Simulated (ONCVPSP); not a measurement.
## Transferability test, ONCV potential for Cm (Z = 96)

```json
{"Element": "curium", "Generator": "ONCVPSP 4.0.1", "Type": "optimised norm-conserving Vanderbilt (ONCV)", "Functional": "LDA (Perdew-Zunger)", "Relativity": "fully relativistic", "Frozen core": "[Xe] 4f14 5d10", "Valence charge": "18", "Reference configuration": "5f6.5 6s2 6p6 6d1.5 7s2", "Partial waves": "6s+7s: rc 2.00 bohr, ncon 4, nbas 7, qcut 4.6 1/bohr, 2 projectors; 6p: rc 2.05 bohr, ncon 4, nbas 9, qcut 7.1 1/bohr, 2 projectors, debl 3.7 Ha; 6d: rc 2.75 bohr, ncon 4, nbas 8, qcut 3.4 1/bohr, 2 projectors, debl 1.9 Ha; 5f: rc 1.10 bohr, ncon 4, nbas 7, qcut 9.7 1/bohr, local", "Local potential": "the f channel", "Core correction": "none"}
```

Open shells are filled in proportion to 2j + 1.

Energies are relative to the spin-unpolarised reference configuration 5f6.5 6s2 6p6 6d1.5 7s2; without spin polarisation the order of configurations can differ from experiment. Not all tests gave a result: 1 of 4 tests not solved or not reliable. The f channel is local and has no spin–orbit splitting in the pseudo-atom.

```json
{"valence configuration": "5f7 6s2 6p6 6d1 7s1", "charge": "+1", "ΔE all-electron (eV)": "4.772", "error AE − PS (meV)": "-12"}
{"valence configuration": "5f7 6s2 6p6 6d1 7s0", "charge": "+2", "ΔE all-electron (eV)": "17.919", "error AE − PS (meV)": "-0.7"}
{"valence configuration": "5f8 6s2 6p6 6d1 7s0", "charge": "+1", "ΔE all-electron (eV)": "3.515", "error AE − PS (meV)": "-47"}
```

Levels in the configuration 5f7 6s2 6p6 6d1 7s0:

```tsv
level	all-electron (eV)	pseudo (eV)
5f j=7/2	-20.070	-20.656
5f j=5/2	-21.480	-20.656
6s j=1/2	-69.927	-69.836
6p j=3/2	-37.164	-37.170
6p j=1/2	-49.215	-49.190
6d j=5/2	-14.466	-14.480
6d j=3/2	-15.293	-15.308
```

Note: ghosts flagged at negative energy: s at -433.7 eV, p3/2 at -117.4 eV, p1/2 at -32.8 eV; GHOST(+) flagged for d5/2 at 61.6 eV, d3/2 at 101.0 eV. A true bound ghost makes a file unfit for plane-wave use. The potential misses its own reference levels by up to 0.8 eV.

The ONCVPSP run behind this took 11 s of wall time on one thread (processor not recorded).
